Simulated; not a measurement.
The numbers below are computed, except where a source is named.
Kinetic energies: the exact non-interacting value of the Kohn-Sham orbitals and orbital-free approximations, as 100 (|E| - |E exact|)/|E exact|, negative where the magnitude is too small. Species: Bh [Rn] 5f14 6d5 7s2; Tc+ [Kr] 4d5 5s1. Level of theory: non-relativistic Kohn-Sham, LDA (Slater exchange, Perdew-Wang correlation), spin-polarised, spherical densities, point nucleus (a radial shooting solver on a logarithmic mesh with Libxc functionals). Every spin shell is full or empty, so the densities are truly spherical. Functionals are evaluated on that one density, not self-consistently.

| functional | Bh | Tc+ |
|---|---|---|
| exact (hartree) | 36718.8 | 4199.26 |
| Thomas-Fermi | -4.19 | -5.53 |
| von Weizsacker | -67.93 | -56.34 |
| TF + vW | +27.88 | +38.13 |
| TF + vW/9 | -0.63 | -0.68 |
| TF + vW/5 | +2.22 | +3.20 |
| LC94 | +0.04 | +0.07 |
| APBEK | +0.05 | +0.14 |
| revAPBEK | +0.17 | +0.33 |
| Perdew 92 | -0.62 | -0.67 |
| Thakkar | -0.85 | -0.51 |
| Pearson | -0.75 | -0.96 |
| LKT | +14.26 | +20.33 |
| PG1 | +11.09 | +16.01 |
| DePristo-Kress | -0.20 | -0.07 |
| Ernzerhof | -0.45 | -0.38 |

Of two timed runs behind this, the shorter took 0.28 s of wall time and the longer 0.51 s, on one thread (processor not recorded).
